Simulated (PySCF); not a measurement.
Computed, not measured: PySCF 2.14.0, delta-SCF UKS SCAN, pcX-2 on the ionised atom, pcseg-1 elsewhere, spin-free X2C. Geometries: PBE0-D3(BJ)/def2-SVP; isolated species, one conformer each. Values against the vacuum level. The 2p values add to the ΔSCF energy of one spin-free hole a correction within the shell (spin–orbit coupling, ligand field).

Question: Order these sites by rising C 1s binding energy.
A. C2 in `[O:1]=[C:2]([O-:3])[C:4]#[C:5][C:6]([F:7])([F:8])[F:9]`
B. C1 in `[CH2:1]=[N:2][GeH2:3][C:4](=[O:5])[OH:6]`
C. C1 in `[CH3:1][SiH2:2][S:3][C@:4]12[CH2:5][C@H:6]1[CH2:7]2`
D. C5 in `[BH3-:1][P@+:2]12[CH2:3][CH2:4][C@H:5]([CH2:6][CH2:7]1)[CH2:8]2`
E. C1 in `[CH3:1]/[CH:2]=[CH:3]\[CH:4]=[CH:5]/[S:6][SiH3:7]`
F. C3 in `[SiH3:1][S:2][C@:3]12[CH2:4][C@H:5]([CH2:6]1)[CH2:7]2`

Answer: A (289.57 eV), C (290.23 eV), E (290.63 eV), D (290.98 eV), F (291.41 eV), B (291.96 eV).

The highest is bonded to N (double bond) and 2 H, the lowest to 2 O and C in a species of charge -1; the range is 2.39 eV.

Question: Order these sites by rising Si 1s binding energy.
A. Silicon in `[SiH3]S/C=C\C=C/C`
B. Silicon in `[C@H]12C[C@]2(S[SiH2]C)C1`
C. Silicon in `N#C[SiH3]`

Answer: B (1846.46 eV), A (1846.93 eV), C (1848.15 eV).

From the lowest up, the atoms are bonded to: S, C and 2 H (1846.46); S and 3 H (1846.93); C and 3 H (1848.15).

Question: Order these sites by rising Si 2p3/2 binding energy.
A. Silicon in `[SiH3]SC12CC(C1)C2`
B. Silicon in `C[SiH2]S[C@]12C[C@H]1C2`
C. Silicon in `N#C[SiH3]`

Answer: B (106.64 eV), A (106.96 eV), C (108.34 eV).

From the lowest up, the atoms are bonded to: S, C and 2 H (106.64); S and 3 H (106.96); C and 3 H (108.34).

1 of these hole states is spin-contaminated (⟨S²⟩ 0.85, against 0.75; counted from 0.85) and less certain. The basis sets have no added diffuse functions, a weakness for anions.

Time and hardware: 7 timed runs behind this (inputs of 6 to 22 atoms) took 8.8 s to 2.6 min of wall time each (median 80 s), on one thread of Arm Neoverse V1 or Arm Neoverse V2 (where recorded). Some hosts were shared with other jobs.
